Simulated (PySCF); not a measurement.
Below is a simulated gas-phase Cl 2p photoelectron spectrum of `C[O+]1[AlH2-][O+](C)[AlH-]1[Cl]`.

Every computed line was given a Gaussian of 0.5 eV full width at half maximum and an area set by the number of equivalent atoms (split 2:1 within a doublet); the highest printed point is 100. Computed with delta-SCF UKS SCAN, pcX-2 on the ionised atom, pcseg-1 elsewhere, spin-free X2C (PySCF).

binding energy (eV), intensity and a bar:
```
    204.5          0 
    204.6          1 
    204.7          4 #
    204.8         12 ###
    204.9         28 ########
    205.0         53 ################
    205.1         81 ########################
    205.2        100 ##############################
    205.3         98 ##############################
    205.4         78 #######################
    205.5         49 ###############
    205.6         25 #######
    205.7         10 ###
    205.8          3 #
    205.9          1 
    206.0          0 
    206.1          0 
    206.2          0 
    206.3          1 
    206.4          3 #
    206.5          9 ###
    206.6         19 ######
    206.7         33 ##########
    206.8         46 ##############
    206.9         51 ###############
    207.0         45 ##############
    207.1         32 ##########
    207.2         18 #####
    207.3          8 ##
    207.4          3 #
    207.5          1 
    207.6          0
```

How many maxima does the curve show, and how many computed lines lie under it?

The curve has 2 maxima (at 205.2 and 206.9 eV). Under it lie 2 lines from 1 inequivalent chlorine site, drawn as a 2p3/2, 2p1/2 pair.

Decompose the envelope and assign each component. Numbering: `[CH3:1][O+:2]1[AlH2-:3][O+:4]([CH3:5])[AlH-:6]1[Cl:7]`.

```
position (eV)  relative area      line  atoms            environment
       205.24           0.67  Cl 2p3/2    Cl7  chlorine bonded to Al
       206.90           0.33  Cl 2p1/2    Cl7  chlorine bonded to Al
```

No satellites, vibrations or lifetime broadening are included. The 2p values aren't plain energy differences: one relaxed spin-free 2p hole is combined with a matrix within the shell (ground-state 2p orbital-energy differences and spin–orbit coupling). 2p3/2, the mean of its two sublevels, lies a third of the splitting below the shell's mean and 2p1/2 two thirds above it; the statistical areas are 2:1. 2p1/2 minus 2p3/2 (ligand field included): Cl 1.65 eV. Isolated species at its PBE0-D3(BJ)/def2-SVP geometry, gas phase.

Time and hardware: the PySCF run behind this (16 atoms in its input) took 2.2 min of wall time on one thread of Arm Neoverse N1, with a peak memory of 0.82 GiB. The host was shared, so the time is rough.
